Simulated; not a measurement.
One change: `CCNCC` becomes `CC[NH][GeH3]`.

PBE0-D4/def2-TZVP geometries, multiplicity 1. Each molecule was computed in one conformer, which needn't be the lowest.

Scalar relativity is left out up to krypton.

| property | `CCNCC` |
| --- | --- |
| zero-point energy (PBE0-D4/def2-TZVP) / kJ/mol | 392.4 |
| HOMO–LUMO gap (ωB97M-V/def2-TZVPP) / eV | 11.25 |
| HOMO–LUMO gap (PBE0/def2-TZVPP) / eV | 7.47 |
| HOMO energy (PBE/def2-TZVPP) / eV | -4.85 |
| HOMO energy (PBE0/def2-TZVPP) / eV | -6.25 |
| LUMO energy (PBE/def2-TZVPP) / eV | 0.40 |

What does the change do to each property? (An estimate is asked.)

The program gave:
```json
{"property": "zero-point energy (PBE0-D4/def2-TZVP) / kJ/mol", "`CC[NH][GeH3]`": "277.8", "shift": "-114.6"}
{"property": "HOMO–LUMO gap (ωB97M-V/def2-TZVPP) / eV", "`CC[NH][GeH3]`": "11.17", "shift": "-0.08"}
{"property": "HOMO–LUMO gap (PBE0/def2-TZVPP) / eV", "`CC[NH][GeH3]`": "7.25", "shift": "-0.22"}
{"property": "HOMO energy (PBE/def2-TZVPP) / eV", "`CC[NH][GeH3]`": "-5.29", "shift": "-0.44"}
{"property": "HOMO energy (PBE0/def2-TZVPP) / eV", "`CC[NH][GeH3]`": "-6.66", "shift": "-0.41"}
{"property": "LUMO energy (PBE/def2-TZVPP) / eV", "`CC[NH][GeH3]`": "-0.23", "shift": "-0.63"}
```

With PBE0 the HOMO falls by 0.41 eV and the LUMO falls by 0.61 eV, so the gap narrows by about 0.20 eV. PBE moves the HOMO by -0.44 eV and ωB97M-V by -0.36 eV. The zero-point energy changes by -114.6 kJ/mol with -9 modes.

Positive LUMOs are unbound, so they and the gaps depend on the basis.

Wall-clock times of runs on species here (13 to 16 atoms): PBE0-D4/def2-TZVPP single point (2 runs), 3.5 to 4.8 s each on 2 to 4 threads; PBE0-D4/def2-TZVP vibrational analysis (2 runs), 75 s to 4 min each on 2 to 4 threads, plus one NVIDIA H100 GPU for one of the runs. They ran on AMD EPYC 7R13 or Arm Neoverse V2. The hosts and some GPUs were shared, so the times are rough. The program was a development build.
